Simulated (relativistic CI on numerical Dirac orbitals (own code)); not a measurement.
**Np5+: 6s photoemission**

Computed with this model: Dirac-Coulomb-Breit CI, separate exchange-only KLI orbitals for each configuration, QED by a radiative potential, multiplet model of photoemission in the sudden approximation, unscaled Slater integrals; configurations [Rn] 5f2 → [Xe] 4f14 5d10 5f2 6s 6p6; 300 K; Lorentzian 1.4 eV and Gaussian 0.6 eV FWHM. Energies are those of the free ion, without screening or charge transfer. The energies are binding energies and can lie tens of eV above those of solids. Without intra-shell correlation the exchange splitting of an s hole comes out too large, often by half or more. S is read from ⟨S²⟩ = S(S + 1).

free ion: ground-state S = 0.94, centroid 111.35 eV. Peaks (eV, height): 110.8 (100), 113.4 (33).

Strongest unbroadened transitions for free ion:

```tsv
Energy (eV)	Relative strength
110.56	100.0
110.99	76.3
112.16	0.1
112.32	5.0
113.27	1.1
113.34	31.5
113.98	13.8
115.30	0.0
```
